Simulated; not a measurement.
## Worked example: the interaction energy

The pair of NH4⁺ (SMILES [NH4+], atoms 1–5) and C6H6 (SMILES c1ccccc1, atoms 6–17), both closed shells, in one local arrangement (a lower one may exist), relaxed at PBE0-D4/def2-TZVP:

```
17
angstrom
N -0.2484 -0.2173 -2.0398
H 0.1208 -1.0533 -1.5783
H 0.4159 0.1243 -2.7332
H -0.3748 0.4834 -1.2826
H -1.1418 -0.4261 -2.4838
C -0.3906 -1.1933 1.0544
C 0.9752 -0.9916 0.8752
C 1.4669 0.2893 0.6478
C 0.5926 1.3711 0.6005
C -0.7748 1.1699 0.7800
C -1.2654 -0.1136 1.0082
H -0.7688 -2.1880 1.2620
H 1.6600 -1.8294 0.9458
H 2.5332 0.4496 0.5367
H 0.9773 2.3741 0.4539
H -1.4520 2.0167 0.7761
H -2.3253 -0.2658 1.1771
```

Both fragments are computed in the basis of the whole pair.

Basis: def2-TZVPPD and def2-QZVPPD; cores frozen in the correlated methods.

Energies in eV:

| quantity | pair | first fragment | second fragment |
| --- | --- | --- | --- |
| Hartree–Fock, triple zeta (X = 3) | -7819.85821 | -1539.21980 | -6280.02684 |
| Hartree–Fock, quadruple zeta (X = 4) | -7820.18106 | -1539.29032 | -6280.28027 |
| MP2 correlation, X = 3 | -32.38450 | -6.24410 | -25.90177 |
| MP2 correlation, X = 4 | -34.34294 | -6.64308 | -27.44118 |
| CCSD(T) correlation, X = 3 | -35.01528 | -6.84214 | -27.98112 |

(1) Work out the interaction energy at the basis limit: extrapolate Hartree–Fock as E(X) = E∞ + A exp(−7.88 √X) and the MP2 correlation as E(X) = E∞ + B X^−2.97 (the exponents that Neese and Valeev fitted for def2-TZVPP and QZVPP, reused here for the diffuse sets), then add CCSD(T) − MP2 in triple zeta.

T1 diagnostic: at most 0.011. The restricted Hartree–Fock reference is unstable towards an unrestricted one at one or more of these structures.

Answers

(1) Each step is linear, so take the differences first (pair − first fragment − second fragment): Hartree–Fock -0.61157 (X = 3) and -0.61047 (X = 4); MP2 correlation -0.23863 and -0.25868; CCSD(T) correlation -0.19202.
Two points give E∞ = E(4) + w [E(4) − E(3)], with w = 1/(exp(7.88 (2 − √3)) − 1) = 0.1377 for Hartree–Fock and w = 1/((4/3)^2.97 − 1) = 0.7407 for the correlation.
Hartree–Fock: -0.61047 + 0.1377 × 0.00110 = -0.6103 eV.
MP2 correlation: -0.25868 + 0.7407 × (-0.02005) = -0.2735 eV.
CCSD(T) − MP2: -0.19202 − (-0.23863) = 0.0466 eV.
Sum: -0.6103 + (-0.2735) + 0.0466 = -0.8372 eV, or -19.31 kcal/mol. Plain CCSD(T) in triple zeta gives -0.8036 eV, so the larger basis shifts the result by -0.0336 eV.

For scale, one of the runs: CCSD(T)/def2-TZVPPD, 429 basis functions, launched by `dft run in.yaml --threads 2 --pin off --events-out ev --progress --plain --max-ram 22528MiB --backend cuda --devices 0, --max-vram 18GiB`. The run took 36 s on 2 CPU threads of an AMD EPYC 7R13 and a share of one NVIDIA H100 (shared host), with 2.3 GiB of host memory at its peak.
